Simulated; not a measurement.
Two isomers of C2H6FNSi: A = `N=CC(F)[SiH3]`, B = `C/C(F)=N/[SiH3]`.

Program: an electronic-structure code. Geometries: PBE0-D4/def2-TZVP. ΔE: electronic, gas phase. CCSD(T)/CBS is the MP2 limit (def2-TZVPP, def2-QZVPP) plus CCSD(T) − MP2 in def2-TZVPP, frozen cores. DFT in def2-TZVPP. B3LYP here is the variant with VWN-RPA as its local correlation; programs differ in this. Each species was taken in one conformer, which may not be the lowest.

A:

Z-matrix (Å, degrees):
```
C
C 1 1.495
Si 1 1.913 2 111.0
F 1 1.392 2 109.8 3 120.0
H 1 1.097 2 110.1 3 -121.5
N 2 1.263 1 127.2 3 78.9
H 2 1.094 1 114.2 3 -98.4
H 3 1.483 1 108.9 2 56.1
H 3 1.485 1 107.6 2 -63.5
H 3 1.483 1 108.9 2 176.8
H 6 1.023 2 111.5 1 2.7
```

B:

```xyz
11

C     0.702    0.890    1.686
C     0.122    0.028    0.625
F    -0.321   -1.141    1.170
N     0.025    0.275   -0.583
Si   -0.631   -0.656   -1.891
H     1.526    0.366    2.176
H    -0.052    1.092    2.450
H     1.056    1.822    1.255
H    -1.178   -1.985   -1.507
H     0.462   -0.847   -2.877
H    -1.710    0.157   -2.503
```

Question: Which is lower in electronic energy at CCSD(T)/CBS, and by how much? (Best estimate.)

Answer: Computed: B, by 135.4 kJ/mol.

Question: Give E(B) − E(A) in kJ/mol with r2SCAN-D4, CCSD(T)/def2-SVP, PBE0-D4, CCSD/def2-TZVPP, PBE-D4, BLYP-D4, B3LYP. (Estimate.)

Answer: Computed: r2SCAN-D4 -146.8, CCSD(T)/def2-SVP -137.3, PBE0-D4 -139.6, CCSD/def2-TZVPP -136.6, PBE-D4 -136.0, BLYP-D4 -136.8, B3LYP -142.4. None reverses the order clearly.

Question: Does the order hold for the free energy at 298.15 K (harmonic terms from PBE0-D4)? (Best estimate.)

Answer: the program gave: Yes: G(B) − G(A) = -136.6 kJ/mol, for one conformer each. Modes under 60 cm⁻¹, often nearly free rotors, make the harmonic entropy too high.

Largest T1 diagnostic: 0.013.

In def2-TZVPP, CCSD(T) changes the Hartree–Fock value by +13.3 kJ/mol (the triples alone add +0.5 kJ/mol) and MP2 changes it by +3.2 kJ/mol. From PBE to PBE0 (25 % exact exchange), in def2-TZVPP and without D4, E(B) − E(A) moves by −3.4 kJ/mol.

Wall times of runs on species here (11 atoms): BLYP-D4/def2-TZVPP single point (2 runs), 1.1 to 1.8 s each; PBE0-D4/def2-TZVPP single point (2 runs), 1.4 to 2.3 s each; r2SCAN-D4/def2-TZVPP single point (2 runs), 1.9 to 3.6 s each; MP2/def2-QZVPP single point (2 runs), 11 to 21 s each; PBE0-D4/def2-TZVP relaxation (2 runs), 20 to 47 s each; PBE0-D4/def2-TZVP vibrational analysis (2 runs), 83 s to 2.4 min each. They ran on 4 threads of Arm Neoverse V2 or Intel Xeon 6975P-C. The hosts were shared with other jobs. The program was a development build.
